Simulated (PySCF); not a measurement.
**Correlation energy of At (astatine, neutral)**

[Xe] 4f14 5d10 6s2 6p5, 2P determinant. Computed with PySCF 2.14 in def2-SVP with the def2 core potential (60 electrons) (4s4p2d, 26 functions), with a scalar-relativistic core potential. Frozen: 5s2 5p6 5d10; 7 electrons correlated.

MP2 pair energies summed by pair of shells (mhartree):

```
 pair  energy  share (%)
6p-6p  -45.39       68.3
6s-6p  -17.92       27.0
6s-6s   -3.18        4.8
```

Total MP2 correlation energy: -66.49 mhartree.

Same-spin part -17.54 and opposite-spin part -48.95 mhartree; SCS-MP2 scales them by 1/3 and 6/5 to -64.59 mhartree.

```csv
level,correlation energy (mhartree)
CCSD,-77.10
(T),-0.61
CCSD(T),-77.71
```

Diagnostics: T1 = 0.0069, D1 = 0.0153, largest double amplitude 0.042.

Spin-orbit coupling, absent here, splits the open shell strongly.

Cost of the coupled-cluster step: 0.14 s of wall time on 1 thread of Neoverse-V1 (shared host), for 7 correlated electrons.
